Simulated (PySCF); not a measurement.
C2H5FO2Si, SMILES O1COC1(F)[SiH3]. Atoms are numbered in the order given.

```xyz
11

F     -1.6481     0.0252     0.0000
C     -0.2902     0.0752     0.0000
Si     0.4230    -1.7155     0.0000
O      0.1791     0.9123    -1.0179
C      0.6670     1.7625     0.0000
O      0.1791     0.9123     1.0179
H      1.9091    -1.6014     0.0000
H     -0.0487    -2.4184    -1.2257
H     -0.0487    -2.4184     1.2257
H      1.7688     1.8400     0.0000
H      0.2032     2.7661     0.0000
```
Charge 0, spin multiplicity 1.

The structure is a stationary point at PBE0-D3(BJ)/def2-SVP. The structure was generated by enumeration, and PubChem lists no compound with its InChIKey, so it may never have been made.

Method: M06-2X/def2-TZVP run with PySCF.

Symmetry labels are those of the subgroup Cs that the program uses (full group Cs).

### Question
List the valence orbital energies around the gap with their symmetry. (The exact figures need the calculation; the answer reports its results.)

### Answer

```
orbital  symmetry  energy (eV)
-------  --------  -----------
HOMO−7         A'       -14.58
HOMO−6         A"       -14.21
HOMO−5         A"       -11.74
HOMO−4         A'       -11.71
HOMO−3         A"       -11.62
HOMO−2         A'       -11.30
HOMO−1         A"       -11.22
HOMO           A'        -9.40
LUMO           A'         1.08
LUMO+1         A"         1.33
LUMO+2         A'         1.96
LUMO+3         A'         2.30
```
